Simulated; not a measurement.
The gradient vanishes at this geometry of stibine (point group C2v).

```xyz
4

Sb    -0.3943     0.0806     0.1052
H     -0.8389    -1.6945    -0.1331
H      0.0179     1.8624     0.3524
H      1.2153    -0.2485    -0.3245
```
Charge 0, spin multiplicity 3.

A frequency calculation with r2SCANh/def2-TZVP with def2 ECPs, unrestricted as run follows. What does it show?

Minimum. Modes (cm⁻¹): 562, 676, 832, 930, 1483, 2003. At this level the state lies 2.55 eV above the end found at multiplicity 1. At this point <S²> = 2.02.  Spin–orbit coupling is left out, which matters for heavy atoms.
